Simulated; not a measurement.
Program: an electronic-structure code. Geometries: PBE0-D4/def2-TZVP. ΔE: electronic, gas phase. CCSD(T)/CBS is the MP2 limit (def2-TZVPP, def2-QZVPP) plus CCSD(T) − MP2 in def2-TZVPP, frozen cores. This one scheme is used for every species. DFT in def2-TZVPP. Each species was taken in one conformer, which may not be the lowest.

Consider the β-hydride elimination: `C[CH2][Al]([CH3])[Cl]` → `[CH3][AlH][Cl]` + `C=C`.

`C[CH2][Al]([CH3])[Cl]`:

Cartesian coordinates in Å:
```
C 1.506 1.014 0.004
C 0.076 1.275 0.477
Al -1.176 -0.202 0.231
C -0.737 -1.921 -0.564
Cl -3.159 0.115 0.891
H 2.157 1.878 0.168
H 1.545 0.781 -1.064
H 1.959 0.167 0.527
H -0.343 2.153 -0.031
H 0.066 1.546 1.540
H -1.603 -2.582 -0.632
H 0.034 -2.432 0.022
H -0.326 -1.792 -1.570
```

`[CH3][AlH][Cl]`:

Cartesian coordinates in Å:
```
C 0.913 -0.198 0.093
Al -0.994 0.140 0.022
Cl -1.789 1.231 -1.594
H 1.341 0.214 1.013
H 1.447 0.233 -0.755
H 1.113 -1.274 0.113
H -2.032 -0.346 1.107
```

`C=C`:

Cartesian coordinates in Å:
```
C 0.469 -0.319 -0.340
C -0.469 0.319 0.340
H 0.544 -1.401 -0.330
H 1.201 0.213 -0.938
H -0.544 1.401 0.329
H -1.201 -0.213 0.938
```

```csv
level,ΔE (kJ/mol)
ωB97M-V,141.9
r2SCAN,145.4
```

**Question.** What does CCSD(T)/CBS give? (Estimate.)

**Answer.** The calculation gave: +136.9 kJ/mol. The listed levels differ from it by 5.0, 8.5 kJ/mol.

Largest T1 diagnostic among the species: 0.011.

In def2-TZVPP, CCSD(T) changes the Hartree–Fock value by +31.4 kJ/mol (the triples alone add +1.6 kJ/mol) and MP2 changes it by +43.8 kJ/mol. The D4 term adds +13.9 kJ/mol with B3LYP and +8.0 kJ/mol with PBE0; it sums over pairs of atoms, weighted by their polarisabilities, and B3LYP, whose exchange is more repulsive, gets the larger term.

CCSD(T)/CBS has its own doubt, a few kJ/mol and more with outer-core shells, so smaller differences from it don't rank the levels.

B3LYP here is the variant with VWN-RPA as its local correlation; programs differ in this.

Wall-clock times of runs on species here (6 to 13 atoms): PBE0-D4/def2-TZVPP single point (3 runs), 0.5 to 2.3 s each; wB97M-V/def2-TZVPP single point (3 runs), 2 to 7.5 s each; MP2/def2-QZVPP single point (2 runs), 11 to 14 s each; PBE0-D4/def2-TZVP vibrational analysis (3 runs), 12 s to 1.7 min each. They ran on 2 to 4 threads of AMD EPYC 7R13 or AMD EPYC 9R45 (where recorded). Some hosts were shared with other jobs. The program was a development build.
